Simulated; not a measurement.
Results of a calculation; reference values are marked as such.
Task: Spin polarisation of the 5d9 shell in the platinum ion Pt+. Start: [Xe] 4f14 5d(up 4.5, down 4.5); electrons of 5d are moved from spin down to spin up, other shells keep equal spins. Level of theory: scalar-relativistic Kohn-Sham, BLYP, spin-polarised, spherical densities, point nucleus (a radial shooting solver on a logarithmic mesh with Libxc functionals). Estimate the energy gained and the exchange splitting at a moment of 1 Bohr magnetons.

Result: At moment 1 the spin-polarisation energy is -0.143 eV and the 5d exchange splitting 0.574 eV, that is 0.574 eV per Bohr magneton; E = -I m^2/4 would give I = 0.574 eV.

Cost: of two timed runs behind this, the shorter took 0.25 s of wall time and the longer 0.26 s, on one thread (processor not recorded).
